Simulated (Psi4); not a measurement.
HS, charge -1, singlet, at a GFN2-xTB geometry (a state made from the parent by changing its charge) (a gas-phase anion, which may not be bound at this level), with bond 2-1 at 3.0 times its length; HF/6-31G** (Psi4 1.11).

The Psi4 input:
```
memory 2 GB

molecule {
-1 1
  S    -0.00000000   -0.00000000   -0.07864229
  H     0.00000000    0.00000000    3.93211435
}

set basis 6-31g**
set reference uhf
set stability_analysis follow
set scf_type pk

energy('scf')
print_variables()
```

Problem. Write the output that Psi4 gives for this input, abridged.

Solution. 
```
   => Loading Basis Set <=

    Name: 6-31G**
    Role: ORBITAL
    Keyword: BASIS

         ---------------------------------------------------------
                                   SCF
               by Justin Turney, Rob Parrish, Andy Simmonett
                          and Daniel G. A. Smith
                              UHF Reference
         ---------------------------------------------------------

  ==> Geometry <==

    Molecular point group: c2v
    Full point group: C_inf_v

    Geometry (in Angstrom), charge = -1, multiplicity = 1:

       Center              X                  Y                   Z               Mass
    ------------   -----------------  -----------------  -----------------  -----------------
         S            0.000000000000     0.000000000000    -0.122563785970    31.972071174400
         H            0.000000000000     0.000000000000     3.888192854030     1.007825032230

  Running in c2v symmetry.

  Rotational constants: A = ************  B =      1.07260  C =      1.07260 [cm^-1]
  Rotational constants: A = ************  B =  32155.69860  C =  32155.69860 [MHz]
  Nuclear repulsion =    2.111031940028154

  Charge       = -1
  Multiplicity = 1
  Electrons    = 18
  Nalpha       = 9
  Nbeta        = 9

  ==> Algorithm <==

  SCF Algorithm Type is PK.
  DIIS enabled.
  MOM disabled.
  Fractional occupation disabled.
  Guess Type is SAD.
  Energy threshold   = 1.00e-06
  Density threshold  = 1.00e-06
  Integral threshold = 1.00e-12

  ==> Primary Basis <==

  Basis Set: 6-31G**
    Blend: 6-31G**
    Number of shells: 11
    Number of basis functions: 24
    Number of Cartesian functions: 24
    Spherical Harmonics?: false
    Max angular momentum: 2

  ==> Integral Setup <==

  Using in-core PK algorithm.
   Calculation information:
      Number of atoms:                   2
      Number of AO shells:              11
      Number of primitives:             32
      Number of atomic orbitals:        24
      Number of basis functions:        24

      Integral cutoff                 1.00e-12
      Number of threads:                 1

  Performing in-core PK
  Using 90300 doubles for integral storage.
  We computed 1815 shell quartets total.
  Whereas there are 2211 unique shell quartets.

  ==> DiskJK: Disk-Based J/K Matrices <==

    J tasked:                  Yes
    K tasked:                  Yes
    wK tasked:                  No
    Schwarz Cutoff:          1E-12

[...]

    Wavefunction stable under totally symmetric rotations.
    Lowest totally symmetric eigenvalue: 0.356351
    Lowest UHF->UHF stability eigenvalues:
      B2 -0.140264       A2 -0.123358       A1 0.356351        B1 0.421307

    Stability analysis over.

  ==> Post-Iterations <==

   @Spin Contamination Metric:  -8.881784197E-15
   @S^2 Expected:                0.000000000E+00
   @S^2 Observed:               -8.881784197E-15
   @S   Expected:                0.000000000E+00
   @S   Observed:                0.000000000E+00

    Orbital Energies [Eh]
    ---------------------

    Alpha Occupied:

[...]
    Alpha Virtual:

[...]
    Beta Occupied:

[...]
    Beta Virtual:

[...]
    Final Occupation by Irrep:
             A1    A2    B1    B2
    DOCC [     6,    0,    2,    1 ]
    SOCC [     0,    0,    0,    0 ]
    NA   [     6,    0,    2,    1 ]
    NB   [     6,    0,    2,    1 ]

  @UHF Final Energy:  -397.81294800595526

   => Energetics <=

    Nuclear Repulsion Energy =              2.1110319400281541
    One-Electron Energy =                -556.4959216428145510
    Two-Electron Energy =                 156.5719416968311180
    Total Energy =                       -397.8129480059552634

  UHF NO Occupations:
  HONO-2 :    2 B1 2.0000000
  HONO-1 :    5 A1 2.0000000
  HONO-0 :    6 A1 2.0000000
  LUNO+0 :    7 A1 0.0000000
  LUNO+1 :    8 A1 0.0000000
  LUNO+2 :    3 B1 0.0000000
  LUNO+3 :    9 A1 0.0000000

Computation Completed

Properties will be evaluated at   0.000000,   0.000000,   0.000000 [a0]

Properties computed using the SCF density matrix

 Multipole Moments:

 ------------------------------------------------------------------------------------
     Multipole            Electronic (a.u.)      Nuclear  (a.u.)        Total (a.u.)
 ------------------------------------------------------------------------------------

 L = 1.  Multiply by 2.5417464519 to convert [e a0] to [Debye]
 Dipole X            :          0.0000000            0.0000000            0.0000000
 Dipole Y            :          0.0000000            0.0000000            0.0000000
 Dipole Z            :        -10.8002954            3.6418278           -7.1584676
 Magnitude           :                                                    7.1584676

 ------------------------------------------------------------------------------------

  Variable Map:
  ----------------------------------------------------------------------------
[...]
[...]
```
